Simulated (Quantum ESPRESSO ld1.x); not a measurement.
Fm V, 96 electrons, occupied as [Rn] 5f10 (the NIST ground configuration). Method: Dirac Kohn-Sham, revPBE, spin-unpolarised, spherical densities, point nucleus; open shells fill j = l - 1/2 first; computed with ld1.x of Quantum ESPRESSO 7.5.

Radial electron density D(r) = 4 pi r^2 rho(r):

r (bohr),D(r) (e/bohr)
0.002506,97.17
0.002894,109.4
0.003342,121.7
0.003891,134.2
0.004493,144.9
0.005189,153.8
0.005993,160.2
0.006977,163.6
0.008057,163.3
0.009305,159.8
0.01075,154.1
0.01251,147.3
0.01445,142.4
0.01669,141.5
0.01927,146.2
0.02243,157.6
0.02591,172.5
0.02992,187.1
0.03456,196.4
0.04023,196.0
0.04646,185.9
0.05366,171.6
0.06197,161.8
0.07214,164.2
0.08331,178.0
0.09621,192.6
0.1111,194.2
0.1294,175.3
0.1494,147.5
0.1725,128.8
0.1993,129.9
0.232,142.8
0.2679,145.1
0.3094,126.1
0.3573,94.07
0.416,65.68
0.4804,53.86
0.5548,51.77
0.6407,49.57
0.7459,42.45
0.8614,33.47
0.9948,25.57
1.149,19.54
1.338,14.32
1.545,9.826
1.784,5.929
2.06,3.044
2.398,1.234
2.77,0.4271
3.199,0.1175
3.694,0.02453
4.301,0.003300
4.967,0.0003382

D(r) has 4 maxima, at r = 0.00738, 0.0371, 0.105, 0.255 bohr, and minima at 0.0160, 0.0650, 0.184 bohr, inside which lie 2.13, 10.73, 30.33 electrons.

Run time: the calculation behind this took 1 s of wall time on one thread (processor not recorded).
